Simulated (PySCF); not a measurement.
Unknowns

PySCF 2.14.0 with density-fitted response routines calculation with shieldings: GIAO PBE0/pcSseg-1, structure optimised with PBE0-D3(BJ)/def2-SVP and J: B3LYP/pcJ-1; no solvent model, one computed conformer, relativity neglected, fast rotation and ring inversion assumed for equivalent nuclei.

Shifts are taken against calculated references (same method and geometry level): $^{1}$H (σ = 31.27 ppm), $^{13}$C (σ = 184.41 ppm) against TMS. Multiplet labels drop J under 1 Hz and among equivalent protons, and merge close values. Unscaled 3J(H,H) run several per cent high. Where no couplings were computed, multiplicities follow the n + 1 count of equivalent neighbours, and m marks all less simple cases (inequivalent or close neighbours, rings, F or P nearby). Carbons bonded to boron are broad in practice. Shifts are as computed. Against solution values, carbons near 30 ppm lie about +2 ppm off and those near 130 ppm about +5 ppm. Of 1211 compounds with measured shifts, 218 miss one by over three times the rms of a fit or turn the order of signals round; such compounds aren't used in these exercises.

Question: C8H8BN. $^{1}$H NMR (600 MHz, computed): δ 7.87 (m, 2H), 7.86 (d, 2H), 7.79 (m, 2H), 6.92 (m, 2H). $^{13}$C{$^{1}$H} NMR (computed): δ 144.0, 141.1, 138.6, 120.4. What is it?

Answer: 4a,8a-Azaboranaphthalene. 4 carbon signals for 8 carbons: some carbons are equivalent by symmetry or fast rotation. Carbon types of the structure: 8 × CH, which accounts for all hydrogens. δC 144.0, 141.1: alkene CH; as expected for a trigonal carbon in a double bond. δC 138.6: alkene carbon bearing nitrogen; an sp2 carbon further deshielded by the attached heteroatom. δC 120.4: β carbon of an enol-ether or enamine type C=C. δH 6.92: hydrogen on a β carbon of an enol-ether or enamine type C=C; a vinylic proton, deshielded by the sp2 carbon and the C=C anisotropy.

The data come from this structure; uniqueness wasn't tested.

Question: C2H2N2. $^{1}$H NMR (300 MHz, computed): δ 8.11 (m, 1H), 7.95 (m, 1H). $^{13}$C{$^{1}$H} NMR (computed): δ 182.5 (CH2), 117.8 (C). Give a structure.

Answer: `C=NC#N`. Rings plus π bonds: 3 (no ring in the answer). 2 carbon signals for 2 carbons: no two carbons are equivalent. Carbon types of the structure: 1 × C, 1 × CH2, which accounts for all hydrogens. δC 182.5: C=N carbon. δC 117.8: nitrile carbon; typical of a nitrile. δH 8.11, 7.95: hydrogen on a C=N carbon.

Wall times: B3LYP/pcJ-1 indirect spin-spin coupling (6 atoms), 6.2 s; PBE0/pcSseg-1 NMR shielding (2 runs, 6 to 18 atoms), 4.3 to 35 s each. They ran on one thread of Arm Neoverse V1 (where recorded). This isn't a like-for-like benchmark. Some hosts were shared with other jobs.
